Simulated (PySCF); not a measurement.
Isomers of C7H16N2, mass 128.131 u with the commonest isotopes. Theory: PBE0/pcSseg-1 in PySCF (dipole) on a GFN2-xTB geometry, gas phase. One conformer each, none proved a minimum here; rigid rotors.

Task: Order these by out-of-plane moment Σ m c² = (Ia + Ib − Ic)/2, largest first.
A. `[CH3:1][CH2:2][CH2:3][N:4]1[CH2:5][CH2:6][CH2:7][N:8]1[CH3:9]` with C1–C2–C3–N4 67°, C2–C3–N4–C5 -174°, C3–N4–C5–C6 -105°, N4–C5–C6–C7 2°, C5–C6–C7–N8 -21°, C6–C7–N8–C9 -88°
B. `[CH3:1]/[CH:2]=[N:3]\[N:4]([CH3:5])[C:6]([CH3:7])([CH3:8])[CH3:9]` with C2–N3–N4–C5 15°
C. `[CH3:1][CH2:2][C@@H:3]([CH3:4])[N:5]1[CH2:6][CH2:7][CH2:8][NH:9]1` with C1–C2–C3–C4 -58°, C2–C3–N5–C6 174°, C3–N5–C6–C7 -130°, N5–C6–C7–C8 26°, C6–C7–C8–N9 -37°, C7–C8–N9–N5 35°
D. `[CH3:1][CH2:2][CH2:3][N:4]([NH:5][CH3:6])[CH:7]1[CH2:8][CH2:9]1` with C1–C2–C3–N4 -179°, C2–C3–N4–N5 -65°, C3–N4–N5–C6 153°, C3–N4–C7–C8 -146°
E. `[CH2:1]=[CH:2][N:3]([CH3:4])[NH:5][CH2:6][CH:7]([CH3:8])[CH3:9]` with C1–C2–N3–C4 -160°, C2–N3–N5–C6 92°, N3–N5–C6–C7 179°, N5–C6–C7–C8 -60°
F. `[CH3:1]/[CH:2]=[N:3]/[N:4]([CH3:5])[CH2:6][CH:7]([CH3:8])[CH3:9]` with C2–N3–N4–C5 -9°, N3–N4–C6–C7 91°, N4–C6–C7–C8 173°

Result: A (60.19 u·Å²), B (59.20 u·Å²), F (43.72 u·Å²), C (39.55 u·Å²), E (34.04 u·Å²), D (27.87 u·Å²).

Task: Order these by dipole moment, smallest first.
A. `[CH3:1][CH2:2][CH2:3][N:4]([NH:5][CH3:6])[CH:7]1[CH2:8][CH2:9]1` with C1–C2–C3–N4 -179°, C2–C3–N4–N5 -65°, C3–N4–N5–C6 153°, C3–N4–C7–C8 -146°
B. `[CH3:1][CH2:2][CH2:3][N:4]1[CH2:5][CH2:6][CH2:7][N:8]1[CH3:9]` with C1–C2–C3–N4 67°, C2–C3–N4–C5 -174°, C3–N4–C5–C6 -105°, N4–C5–C6–C7 2°, C5–C6–C7–N8 -21°, C6–C7–N8–C9 -88°
C. `[CH3:1]/[CH:2]=[N:3]/[N:4]([CH3:5])[CH2:6][CH:7]([CH3:8])[CH3:9]` with C2–N3–N4–C5 -9°, N3–N4–C6–C7 91°, N4–C6–C7–C8 173°
D. `[CH2:1]=[CH:2][N:3]([CH3:4])[NH:5][CH2:6][CH:7]([CH3:8])[CH3:9]` with C1–C2–N3–C4 -160°, C2–N3–N5–C6 92°, N3–N5–C6–C7 179°, N5–C6–C7–C8 -60°

Result: D (0.51 D), A (1.33 D), B (1.55 D), C (1.76 D).

Task: Order these by radius of gyration √(Σ m r²/M), smallest first.
A. `[CH3:1][CH2:2][CH2:3][N:4]1[CH2:5][CH2:6][CH2:7][N:8]1[CH3:9]` with C1–C2–C3–N4 67°, C2–C3–N4–C5 -174°, C3–N4–C5–C6 -105°, N4–C5–C6–C7 2°, C5–C6–C7–N8 -21°, C6–C7–N8–C9 -88°
B. `[CH3:1][CH2:2][C@@H:3]([CH3:4])[N:5]1[CH2:6][CH2:7][CH2:8][NH:9]1` with C1–C2–C3–C4 -58°, C2–C3–N5–C6 174°, C3–N5–C6–C7 -130°, N5–C6–C7–C8 26°, C6–C7–C8–N9 -37°, C7–C8–N9–N5 35°
C. `[CH3:1]/[CH:2]=[N:3]/[N:4]([CH3:5])[CH2:6][CH:7]([CH3:8])[CH3:9]` with C2–N3–N4–C5 -9°, N3–N4–C6–C7 91°, N4–C6–C7–C8 173°
D. `[CH3:1]/[CH:2]=[N:3]\[N:4]([CH3:5])[C:6]([CH3:7])([CH3:8])[CH3:9]` with C2–N3–N4–C5 15°
E. `[CH3:1][CH2:2][CH2:3][N:4]([NH:5][CH3:6])[CH:7]1[CH2:8][CH2:9]1` with C1–C2–C3–N4 -179°, C2–C3–N4–N5 -65°, C3–N4–N5–C6 153°, C3–N4–C7–C8 -146°
F. `[CH2:1]=[CH:2][N:3]([CH3:4])[NH:5][CH2:6][CH:7]([CH3:8])[CH3:9]` with C1–C2–N3–C4 -160°, C2–N3–N5–C6 92°, N3–N5–C6–C7 179°, N5–C6–C7–C8 -60°

Result: A (2.094 Å), B (2.120 Å), D (2.182 Å), E (2.322 Å), C (2.370 Å), F (2.427 Å).

```csv
SMILES,point group,Ia (u·Å²),Ib (u·Å²),Ic (u·Å²),κ,μa (D),μb (D),μc (D)
C/C=N/N(C)CC(C)C,C1,181.53,581.65,675.75,-0.88,0.55,1.20,1.16
C/C=N\N(C)C(C)(C)C,C1,180.20,489.07,550.86,-0.88,0.12,1.78,0.12
C=CN(C)NCC(C)C,C1,187.99,600.84,720.75,-0.86,0.02,0.50,0.13
CC[C@@H](C)N1CCCN1,C1,176.36,439.31,536.58,-0.78,1.68,0.42,0.04
CCCN1CCCN1C,C1,183.91,438.08,501.60,-0.83,1.46,0.53,0.08
CCCN(NC)C1CC1,C1,223.97,494.54,662.78,-0.65,1.05,0.16,0.81
CC(C)=NNC(C)(C)C,C1,171.98,581.63,635.51,-0.93,0.24,1.55,0.68
```

Cost: 7 timed runs behind this (PBE0/pcSseg-1 NMR shielding; inputs of 25 atoms) needed 34 s to 2.5 min of wall time each (median 62 s), on one thread of various Arm Neoverse processors (where recorded). Some hosts were shared with other jobs.
